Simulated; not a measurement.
Reactions of `NC1=C[SiH]1[SiH3]`.

Calculated with an electronic-structure code (gas phase, PBE0-D4/def2-TZVP geometries, no zero-point term in ΔE). CCSD(T)/CBS adds triple-zeta CCSD(T) − MP2 to the extrapolated MP2 energy (def2 sets, frozen cores). This one scheme is used for every species, atoms too. Functionals use def2-TZVPP. B3LYP here is the variant with VWN-RPA as its local correlation; programs differ in this. Open shells (•) are unrestricted, without spin–orbit coupling. Spin–orbit coupling would lower the free atoms: a little for C, Si. Each species was taken in one conformer, which may not be the lowest.

```
                                                                      reaction  CCSD(T)/CBS(def2) (eV)
                              `NC1=C[SiH]1[SiH3]` + H₂ → `NC1=C[SiH2]1` + SiH₄                   -0.17
                                `NC1=C[SiH]1[SiH3]` → 2 C• + 7 H• + N• + 2 Si•                   43.49
`NC1=C[SiH]1[SiH3]` + `C=CN[SiH2]Cl` → `C=CN([SiH3])[SiH2]Cl` + `NC1=C[SiH2]1`                   -0.36
                                    `NC1=C[SiH]1[SiH3]` → `CC1=N[SiH2][SiH2]1`                       ?
```

Question: Fill in the missing values. (An estimate is asked.)

Answer: the program gave: `NC1=C[SiH]1[SiH3]` → `CC1=N[SiH2][SiH2]1`: -1.10 eV.

Largest T1 diagnostic: 0.014, for `CC1=N[SiH2][SiH2]1`.

Wall times of runs on species here: PBE0-D4/def2-TZVP vibrational analysis (4 runs), 0.15 s to 2 min each. They ran on 2 to 4 threads of Arm Neoverse V1 (where recorded). Some shared hosts; development build.
